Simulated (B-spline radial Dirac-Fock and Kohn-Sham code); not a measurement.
At⁵⁴⁺: scattering cross sections and density moments

System: astatine as At⁵⁴⁺, configuration 1s2 2s2 2p6 3s2 3p6 3d10 4s2 4p1.

Input of the calculation (task.json; shells as n, l, electrons):

```json
{"items": [{
  "Z": 85,
  "q": 54,
  "cfg": [[1, 0, 2], [2, 0, 2], [2, 1, 6], [3, 0, 2], [3, 1, 6], [3, 2, 10], [4, 0, 2], [4, 1, 1]],
  "A": 210,
  "rrms": 5.5391,
  "do": ["scatter"],
  "s": [0.0, 0.05, 0.1, 0.15, 0.2, 0.25, 0.3, 0.35, 0.4, 0.45, 0.5, 0.6, 0.7, 0.8, 0.9, 1.0, 1.1, 1.2, 1.4, 1.6, 1.8, 2.0, 2.5, 3.0, 3.5, 4.0, 5.0, 6.0],
  "pz": [0, 0.1, 0.14, 0.19, 0.26, 0.36, 0.5, 0.69, 0.95, 1.3, 1.8, 2.5, 3.4, 4.7, 6.5, 9.0, 12.0, 17.0, 23.0, 32.0, 45.0],
  "hv_scatter": [1000, 2000, 17479.3, 30000, 50000, 100000, 500000, 1000000]
}]}
```

Launch: `python xray_run.py task.json out`

These are calculated numbers from an atomic code on a B-spline grid; the model is Dirac-Fock densities.

| Item | Value |
| --- | --- |
| Sum of ⟨r⟩ | 4.269 bohr |
| Sum of ⟨r²⟩ | 0.8960 bohr² |
| Sum of ⟨1/r⟩ | 572.02 per bohr |
| Langevin diamagnetic susceptibility | -0.710 × 10⁻⁶ cm³/mol |
| Lamb shielding (α²/3)Σ⟨1/r⟩ | 10150 ppm |

Coherent scattering is the Thomson cross section weighted by f₀², without anomalous dispersion; incoherent scattering is Klein-Nishina weighted by S. The Lamb formula is the non-relativistic shielding expression. Electron correlation is left out. A dash stands where the photon energy is too low for the impulse approximation behind that column.

| hν (keV) | coherent (b) | incoherent (b) | incoherent per electron (b) |
| --- | --- | --- | --- |
| 1 | 638.4 | – | – |
| 2 | 635.8 | – | – |
| 17.4793 | 451.5 | 2.817 | 0.0909 |
| 30 | 293.7 | 5.073 | 0.164 |
| 50 | 157.8 | 7.530 | 0.243 |
| 100 | 57.43 | 10.06 | 0.324 |
| 500 | 3.420 | 8.407 | 0.271 |
| 1000 | 0.9085 | 6.377 | 0.206 |

Incoherent scattering overtakes coherent scattering between 100 and 500 keV.
